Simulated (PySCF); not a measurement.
## Finite-field polarisability of Ru+ (ruthenium, charge +1)

[Kr] 4d7, high-spin 4F determinant. All numbers are calculated (PySCF 2.14, scalar relativity through the core potential, in aug-cc-pVTZ-PP with ECP28MDF (6s6p5d3f2g, 88 functions)). Frozen: 4s2 4p6. Energy changes in a uniform field (μhartree):

```tsv
axis	F (au)	HF	MP2	CCSD	CCSD(T)
x	0.0039	-100.818	-109.727	-109.277	-111.726
x	0.0078	-403.500	-439.227	-437.430	-447.261
y	0.0039	-100.818	-109.727	-109.277	-111.726
y	0.0078	-403.500	-439.227	-437.430	-447.261
z	0.0039	-100.835	-109.752	-109.303	-111.754
z	0.0078	-403.771	-439.626	-437.858	-447.741
```

(1) Derive α along x at CCSD(T) from the two fields.

(2) And the mean polarisability at each level?

Results:

(1) With ΔE = −αF²/2 − γF⁴/24, α = −(16 ΔE(F) − ΔE(2F))/(6F²) = 14.69 bohr³.

(2) HF 13.25, MP2 14.42, CCSD 14.37, CCSD(T) 14.69 bohr³.
